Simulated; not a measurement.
Values are calculated unless marked as measured or tabulated.
All-electron atom: Cd2+ in [Kr] 4d9 5p1 (not the ground configuration). Code: a radial shooting solver on a logarithmic mesh with Libxc functionals. Model: scalar-relativistic Kohn-Sham, BP86, spin-unpolarised, spherical densities, point nucleus.

Normalised radial functions P(r) = r R(r), r in bohr:

| r | 3d | 4s | 4p |
|---|---|---|---|
| 0.005099 | 0.0004 | 0.1836 | 0.0150 |
| 0.006801 | 0.0010 | 0.2189 | 0.0247 |
| 0.009071 | 0.0022 | 0.2517 | 0.0404 |
| 0.0121 | 0.0049 | 0.2746 | 0.0651 |
| 0.01614 | 0.0108 | 0.2756 | 0.1025 |
| 0.02152 | 0.0232 | 0.2392 | 0.1564 |
| 0.0287 | 0.0487 | 0.1492 | 0.2282 |
| 0.03828 | 0.0991 | -0.0025 | 0.3124 |
| 0.05106 | 0.1933 | -0.2001 | 0.3898 |
| 0.0681 | 0.3568 | -0.3864 | 0.4209 |
| 0.09083 | 0.6139 | -0.4576 | 0.3492 |
| 0.1221 | 0.9772 | -0.2955 | 0.1197 |
| 0.1629 | 1.3723 | 0.1052 | -0.2317 |
| 0.2172 | 1.6813 | 0.5527 | -0.5593 |
| 0.2898 | 1.7430 | 0.6853 | -0.6170 |
| 0.3865 | 1.4745 | 0.2528 | -0.2374 |
| 0.5154 | 0.9733 | -0.5548 | 0.4519 |
| 0.6875 | 0.4743 | -1.1696 | 1.0378 |
| 0.9169 | 0.1583 | -1.1786 | 1.1541 |
| 1.223 | 0.0328 | -0.7386 | 0.8322 |
| 1.631 | 0.0037 | -0.2968 | 0.4076 |
| 2.176 | 0.0002 | -0.0729 | 0.1317 |
| 2.902 | 0.0000 | -0.0098 | 0.0258 |
| 3.87 | 0.0000 | -0.0006 | 0.0027 |
| 5.162 | 0.0000 | 0.0000 | 0.0001 |
| 6.885 | 0.0000 | 0.0000 | 0.0000 |
| 9.182 | 0.0000 | 0.0000 | 0.0000 |

3d: eigenvalue -420.06 eV, 0 radial nodes, <r> = 0.335 bohr, 90 % of the charge inside 0.529 bohr. 4s: eigenvalue -131.72 eV, 3 radial nodes at r = 0.0381, 0.153, 0.426 bohr, <r> = 0.876 bohr, 90 % of the charge inside 1.27 bohr. 4p: eigenvalue -92.543 eV, 2 radial nodes at r = 0.136, 0.430 bohr, <r> = 0.953 bohr, 90 % of the charge inside 1.40 bohr.

Cost: the run behind this took 0.14 s of wall time on one thread (processor not recorded).
